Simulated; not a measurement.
Basis-set extrapolation for C$_{2}$H$_{6}$SSi, SMILES `C=C([SiH3])S` (PBE0-D4/def2-TZVP geometry, frozen core). Multiplicity 1, RHF reference.

```tsv
	def2-TZVPP	def2-QZVPP
HF	-765.715764	-765.739669
MP2 correlation	-0.630803	-0.676310
CCSD(T) correlation	-0.714259	not run
```

Energies in hartree. Use E(X) = E(∞) + A·exp(−7.88·√X) for Hartree–Fock and E(X) = E(∞) + B·X^(−2.97) for correlation, with X = 3 and 4, and add CCSD(T) minus MP2 of the smaller set to the MP2 limit.

**Question.** What is the CCSD(T) energy at the basis-set limit?

**Answer.** HF limit: -765.739669 + (-0.023905) × 0.13774 = -765.74296. MP2 limit: -0.676310 + (-0.045507) × 0.74074 = -0.71002. Higher-order term: -0.714259 − (-0.630803) = -0.08346. Total: -766.53644 hartree, 66.8 kcal/mol below CCSD(T)/def2-TZVPP.

Wall-clock times of runs on this molecule (10 atoms): PBE0-D4/def2-TZVPP single point, 4.2 s; PBE0-D4/def2-TZVP vibrational analysis, 2.9 min. They ran on 2 threads of Arm Neoverse V2. The hosts were shared with other jobs. The program was a development build.
